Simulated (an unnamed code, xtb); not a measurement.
Molecule: CH₃BO, net charge 1, doublet state. SMILES of the parent species: B.[C-]#[O+]
Coordinates optimised at B3LYP-D3(BJ)/def2-TZVP (unnamed code):
```xyz
6

B     -1.1484    -0.2071    -0.5707
H     -2.1131    -0.0085     0.2978
H     -1.9891     0.7400    -0.2234
H     -1.3505    -0.8443    -1.5339
O      1.2399     0.1355     0.4896
C      0.2126     0.0108     0.0661
```
Charge +1, spin multiplicity 2.

Harmonic wavenumbers from GFN2-xTB (xtb, at its own minimum), cm⁻¹: 320, 325, 427, 655, 817, 845, 893, 1038, 2242, 2281, 2381, 2419.

**Question.** Give the harmonic wavenumbers at B3LYP-D3(BJ)/def2-TZVP (unnamed code, finite differences of forces, unscaled).

**Answer.** 327, 377, 527, 712, 737, 832, 1004, 1415, 1963, 2286, 2494, 2792 cm⁻¹. Zero-point energy 22.1 kcal/mol.

**Question.** From these and the geometry, give the ideal-gas thermochemistry at 298.15 K and 1 atm (rigid rotor, harmonic oscillator).

**Answer.** Point group Cs, rotational symmetry number 1. Rotational constants 133.6, 8.741, 8.32 GHz. S(trans) 37.12, S(rot) 21.03, S(vib) 3.77, S(elec, spin only) 1.38, S 63.3 cal/(mol K). H(298) - H(0) 3.15 kcal/mol; G - E(el) 6.4 kcal/mol.
